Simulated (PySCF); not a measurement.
## A survey of ³³S NMR shifts

- GFN2-xTB geometry
- σ from GIAO-PBE0/pcSseg-1
- run in PySCF 2.14.0 with density-fitted response routines
- averaged over atoms made equivalent by symmetry, fast rotation or ring inversion, in vacuum, a single conformation, relativity neglected

Shieldings were converted by a linear fit to measured shifts: ³³S (scatter 33.3 ppm rms vs sulfate, solution or neat liquid). A few per cent of atoms miss by over 2 rms, more outside the fitted compound classes.

Question: Give the ³³S shifts of `CS[SiH2]SCn1cccc1`, `C[C@@H]1CS[C@H](F)C1`, `C=C(F)[C@H]1CC[S@](=O)CC1`, `C=Cc1cpcs1`.

Answer: 
```csv
compound,environment,δ (ppm)
[CH3:1][S:2][SiH2:3][S:4][CH2:5][n:6]1[cH:7][cH:8][cH:9][cH:10]1,"S4: sulfur bonded to C, Si",-360
[CH3:1][S:2][SiH2:3][S:4][CH2:5][n:6]1[cH:7][cH:8][cH:9][cH:10]1,"S2: sulfur bonded to C, Si",-509
C[C@@H]1CS[C@H](F)C1,sulfide sulfur,-262
C=C(F)[C@H]1CC[S@](=O)CC1,sulfoxide sulfur,-63
C=Cc1cpcs1,aromatic ring sulfur,-20
```

Question: Match the shifts 13, -80, -245, -294, -401, -458 ppm to `CC(C)S[SiH2]C(F)(F)F`, `CSc1ccpc([SiH3])n1`, `C[SiH2]Oc1ncns1`, `CCC[C@]1(F)CS1`, `CS/C(=C\F)[C@@H](C)C(C)=O`, `C=Pc1ccsc1`.

Answer: 13: C[SiH2]Oc1ncns1 (aromatic ring sulfur); -80: C=Pc1ccsc1 (aromatic ring sulfur); -245: CSc1ccpc([SiH3])n1 (sulfide sulfur); -294: CS/C(=C\F)[C@@H](C)C(C)=O (sulfide sulfur); -401: CC(C)S[SiH2]C(F)(F)F (sulfur bonded to C, Si); -458: CCC[C@]1(F)CS1 (sulfide sulfur).

Time and hardware: 10 timed runs behind this (PBE0/pcSseg-1 NMR shielding; inputs of 12 to 21 atoms) took 24 s to 2.2 min of wall time each (median 53 s), on one thread of various Arm Neoverse and Intel Xeon processors (where recorded). Some hosts were shared, so the times are rough.
